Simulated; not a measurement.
Values are calculated unless marked as measured or tabulated.
Pr, 59 electrons, occupied as [Xe] 4f3 6s2. Level of theory: Dirac Kohn-Sham, BP86, spin-unpolarised, spherical densities, finite nucleus; open shells fill j = l - 1/2 first; Fermi nuclear charge, rms radius 4.8919 fm (a radial shooting solver on a logarithmic mesh with Libxc functionals).

Unscreened Slater integrals over Kohn-Sham orbitals (cm^-1). Large and small components are both included. Empty in this configuration: 4f7/2.

integral          value
F0(4f5/2,4f5/2)  177200
F2(4f5/2,4f5/2)   79400
F4(4f5/2,4f5/2)   48968
F0(4f5/2,6s1/2)   57143
G3(4f5/2,6s1/2)  2865.1
F0(4f5/2,5p3/2)  126370
F2(4f5/2,5p3/2)   47166
G2(4f5/2,5p3/2)   29181
G4(4f5/2,5p3/2)   21491
F0(4f5/2,5p1/2)  131370
G2(4f5/2,5p1/2)   32235
F0(4f5/2,4f7/2)  175490
F2(4f5/2,4f7/2)   78478
F4(4f5/2,4f7/2)   48376
G2(4f5/2,4f7/2)   78367
G4(4f5/2,4f7/2)   48311
G6(4f5/2,4f7/2)   34526
F0(6s1/2,6s1/2)   44303
F0(6s1/2,5p3/2)   55427
G1(6s1/2,5p3/2)  4114.3
F0(6s1/2,5p1/2)   55702
G1(6s1/2,5p1/2)  3495.6
F0(6s1/2,4f7/2)   57033
G3(6s1/2,4f7/2)  3006.8
F0(5p3/2,5p3/2)  109980
F2(5p3/2,5p3/2)   59030
F0(5p3/2,5p1/2)  112750
G2(5p3/2,5p1/2)   60108
F0(5p3/2,4f7/2)  125630
F2(5p3/2,4f7/2)   47209
G2(5p3/2,4f7/2)   29534
G4(5p3/2,4f7/2)   21688
F0(5p1/2,5p1/2)  115800
F0(5p1/2,4f7/2)  130560
G4(5p1/2,4f7/2)   23775
F0(4f7/2,4f7/2)  173800
F2(4f7/2,4f7/2)   77582
F4(4f7/2,4f7/2)   47802
F6(4f7/2,4f7/2)   34155

The calculation behind this took 0.2 s on one thread of Arm Neoverse N1. The host was shared with other jobs.
